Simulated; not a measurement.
Pa IV, 88 electrons, occupied as [Rn] 5f2. Method: scalar-relativistic Kohn-Sham, LB94 model potential, spin-polarised, spherical densities, finite nucleus; open shells are filled with parallel spins first (spin-orbit coupling, left out, can overturn this in heavy ions); Fermi nuclear charge, rms radius 5.6995 fm; computed with a radial shooting solver on a logarithmic mesh with Libxc functionals.

Unscreened Slater integrals over Kohn-Sham orbitals (hartree). They are taken over the spin-up orbitals.

integral,value
"F0(5f,5f)",0.62770
"F2(5f,5f)",0.30955
"F4(5f,5f)",0.20027
"F6(5f,5f)",0.14624
"F0(5f,6p)",0.53965
"F2(5f,6p)",0.25276
"G2(5f,6p)",0.18475
"G4(5f,6p)",0.13389
"F0(5f,6s)",0.61044
"G3(5f,6s)",0.20715
"F0(5f,5d)",0.75316
"F2(5f,5d)",0.34378
"F4(5f,5d)",0.21720
"G1(5f,5d)",0.39639
"G3(5f,5d)",0.24371
"G5(5f,5d)",0.17339
"F0(6p,6p)",0.49466
"F2(6p,6p)",0.27097
"F0(6p,6s)",0.53841
"G1(6p,6s)",0.33601
"F0(6p,5d)",0.60214
"F2(6p,5d)",0.20274
"G1(6p,5d)",0.061372
"G3(6p,5d)",0.058270
"F0(6s,6s)",0.60302
"F0(6s,5d)",0.70883
"G2(6s,5d)",0.12630
"F0(5d,5d)",0.99465
"F2(5d,5d)",0.52772
"F4(5d,5d)",0.35917

Derived for the open shells (J is the average intra-shell exchange parameter used in DFT+U). 5f: F4/F2 = 0.647, F6/F2 = 0.472, J = (286 F2 + 195 F4 + 250 F6)/6435 = 0.02551 hartree.

The calculation behind this took 2.4 s on one thread (processor not recorded).
